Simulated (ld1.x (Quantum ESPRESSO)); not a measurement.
**Logarithmic derivatives: Hg, PAW**

ld1.x (Quantum ESPRESSO) 7.5 input, shortened:

```
&input
   title='Hg', zed=80., rel=2, dft='PZ', iswitch=3,
   config='[Xe] 4f14 5d10 6s1.75 6p0.25', rel_dist='average'
 /
 &inputp
   pseudotype=3, lpaw=.true., tm=.true., lloc=-1, rcloc=2.55,
   nlcc=.true., new_core_ps=.true.,
   which_augfun='BESSEL', rmatch_augfun=1.70
 /
6
6S  1  0   1.75   0.00  1.85  2.30  0.0
6S  1  0   0.00   1.10  1.85  2.30  0.0
6P  2  1   0.25   0.00  2.25  2.80  0.0
6P  2  1   0.00   0.65  2.25  2.80  0.0
5D  3  2  10.00   0.00  1.85  2.35  0.0
5D  3  2   0.00  -0.10  1.85  2.35  0.0
 &test
   configts(1)='5d10 6s1.75 6p0.25'
 /
```

Open shells are filled in proportion to 2j + 1 (rel_dist='average').

The phase is arctan(r·u′/u) with u = r·R(r), unwrapped; energies in Ry, scanned from -3 to 5 Ry. A pole is an energy at which the radial function vanishes at the test radius. The pseudo phase is shifted by a multiple of π to meet the all-electron one at the reference energy, and phase errors are pseudo minus all-electron; the curves can meet again beyond the range given. Levels narrower than the energy grid can be missing from the lists of poles.

Problem. For each channel, where are the poles, and over which energies does the pseudopotential scatter like the atom?

Solution.

| channel | radius (bohr) | reference energy (Ry) | poles, all-electron | poles, pseudo | unbroken range about the reference energy with phases within 0.05 rad | phase error 1 Ry above the reference energy (rad) |
| --- | --- | --- | --- | --- | --- | --- |
| s | 3.04 | -0.56 | 0.31 | 0.31 | the whole range | -0.000 |
| p1/2 | 3.04 | -0.15 | 1.27 | 1.27 | below 3.3 | -0.000 |
| p3/2 | 3.04 | -0.10 | 1.73 | 1.72 | below 3.4 | -0.000 |
| d3/2 | 3.04 | -0.87 | -0.77, 3.72 | -0.77, 3.69 | the whole range | -0.000 |
| d5/2 | 3.04 | -0.73 | -0.61, 3.85 | -0.61, 3.86 | the whole range | +0.000 |

The ghost test of this file was not conclusive.

Phases in the p1/2 channel:

```
E (Ry)  all-electron  pseudo
 -3.00         1.363   1.363
 -2.76         1.352   1.352
 -2.52         1.339   1.339
 -2.28         1.324   1.324
 -2.04         1.306   1.305
 -1.80         1.282   1.282
 -1.56         1.252   1.252
 -1.32         1.210   1.210
 -1.08         1.150   1.150
 -0.84         1.054   1.054
 -0.60         0.880   0.879
 -0.36         0.503   0.503
 -0.12        -0.264  -0.264
  0.12        -0.933  -0.933
  0.36        -1.237  -1.237
  0.60        -1.386  -1.386
  0.84        -1.474  -1.474
  1.08        -1.534  -1.534
  1.32        -1.579  -1.579
  1.56        -1.616  -1.617
  1.80        -1.650  -1.650
  2.04        -1.682  -1.683
  2.28        -1.716  -1.718
  2.52        -1.754  -1.758
  2.76        -1.800  -1.808
  3.00        -1.859  -1.877
  3.24        -1.945  -1.985
  3.48        -2.083  -2.186
  3.72        -2.338  -2.649
  3.96        -2.855  -3.527
  4.20        -3.579  -4.116
  4.44        -4.045  -4.365
  4.68        -4.273  -4.492
  4.92        -4.398  -4.570
```

The calculation behind this took 2.5 s (wall time) on one thread (processor not recorded).
